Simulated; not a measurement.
Initial-state core-level shifts of neutral americium when its valence configuration changes from [Rn] 5f7 7s2. Method: scalar-relativistic Kohn-Sham, PBE, spin-unpolarised, spherical densities, finite nucleus; Fermi nuclear charge, rms radius 5.9048 fm; computed with a radial shooting solver on a logarithmic mesh with Libxc functionals. Shifts are changes of the shell-averaged eigenvalues in eV (positive: less bound); the change of the density at the nucleus, which sets a Mossbauer isomer shift, is in e/bohr^3, on a base of 8.753e+06.

valence              2s      4s      4d      4f  density at nucleus
5f7 6d1 7s1      +0.358  +0.343  +0.346  +0.344              -169.7
5f7 7p2          -2.961  -2.941  -2.942  -2.938              -334.4
5f7 7s1 7p1      -1.561  -1.550  -1.551  -1.549              -152.5
5f6 6d1 7s1 7p1  -6.128  -6.364  -6.355  -6.383               -35.3
5f6 6d1 7s2      -4.610  -4.848  -4.839  -4.868              +140.5
5f6 6d2 7s1      -3.859  -4.115  -4.104  -4.135               -60.7
5f6 7s2 7p1      -7.209  -7.418  -7.411  -7.437              +198.6

Time and hardware: 8 timed runs behind this took 0.2 to 0.21 s of wall time each (median 0.2 s), on one thread (processor not recorded).
